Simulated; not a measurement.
A run for the program: U-CCSD(T)/def2-SVP on H5InO2 (SMILES O.[OH][InH2]), a point of a bond scan (R = 1.682 Å). Elements past Kr take the def2 small-core potentials; no spin–orbit coupling. The run froze 11 orbitals, filled d shells among them.

Input:
```yaml
crystal:
  periodic: [false, false, false]
  atoms:
    - {symbol: In, position_ang: [0.42006639, -0.21888565, -0.13916988]}
    - {symbol: H, position_ang: [0.74273881, -1.68269452, 0.69630060]}
    - {symbol: H, position_ang: [1.37729495, 0.96604287, -0.92664450]}
    - {symbol: O, position_ang: [-1.56394643, -0.04575380, -0.71796469]}
    - {symbol: H, position_ang: [-2.45472730, -1.47276141, -0.68942238]}
    - {symbol: O, position_ang: [-0.75308330, 1.19359115, 1.41674237]}
    - {symbol: H, position_ang: [-1.48613523, 0.97470990, 0.78551199]}
    - {symbol: H, position_ang: [-0.60795005, 2.14582664, 1.37558918]}
basis:
  gaussian:
    orbitals: def2-SVP
correlation: {method: ccsd_t, electrons: outside_noble_gas}
scf: {omitted_lower_state_checks: [cluster_reference]}
magnetization: {spin_polarized: true, initial_magnetization: 0}
```

What total energy does the run end on?

-342.0960 hartree (reference determinant -341.5956, T1 diagnostic 0.068). Its determinant has ⟨S²⟩ = 0.74, a mixture of spin states.

How many basis functions does it have, and what does it roughly cost on one machine?

79 functions; very roughly 14 core-seconds.
